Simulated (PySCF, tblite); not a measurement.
Isomers of C2H9NSSi3. Calculated harmonic vibrations of the isolated species, GFN2-xTB (tblite), most abundant isotopes, no scaling. This tight-binding method is rough: wavenumbers can miss measured ones by several per cent, in bad cases by 10 to 20. Modes of hydrogen on silicon can be 10 to 20 % off. One conformer each.

Electronic energies: PBE0/pcSseg-1 single points on the GFN2-xTB geometries (PySCF, gas phase).

```csv
SMILES,"electronic energy, lowest = 0 (kJ/mol)"
[SiH3]C(=C=S)N([SiH3])[SiH3],142.5
CS[SiH2][SiH2][SiH2]C#N,0.2
[SiH3]N([SiH3])C1=C[SiH2]S1,0.0
```

Task: How do GFN2-xTB zero-point energies change the relative energies?

Result: 
```tsv
SMILES	ZPE (kJ/mol)	of it from modes above 1550 cm⁻¹	electronic (kJ/mol)	with ZPE, lowest = 0 (kJ/mol)	lowest mode (cm⁻¹)	rings
[SiH3]N([SiH3])C1=C[SiH2]S1	246.7	137.4	0.0	0.0	36	1
CS[SiH2][SiH2][SiH2]C#N	251.2	147.9	0.2	4.7	3	0
[SiH3]C(=C=S)N([SiH3])[SiH3]	234.9	132.9	142.5	130.7	17	0
```

The zero-point energies span 16.3 kJ/mol, from `[SiH3]C(=C=S)N([SiH3])[SiH3]` to `CS[SiH2][SiH2][SiH2]C#N`. The order is unchanged.

Task: And how do the electronic energies of GFN2-xTB itself compare?

Result: `[SiH3]N([SiH3])C1=C[SiH2]S1` 0.0; `CS[SiH2][SiH2][SiH2]C#N` 283.7; `[SiH3]C(=C=S)N([SiH3])[SiH3]` 128.7 kJ/mol, lowest = 0. Against the energies above, taken from the same isomer `[SiH3]N([SiH3])C1=C[SiH2]S1`, the largest difference is 283.5 kJ/mol.

Wall times with 16 atoms in the input: PBE0/pcSseg-1 NMR shielding in PySCF (3 runs), 36 to 96 s each. They ran on one thread of various Arm Neoverse and Intel Xeon processors. The times give a sense of scale. The hosts were shared, so the times are rough.
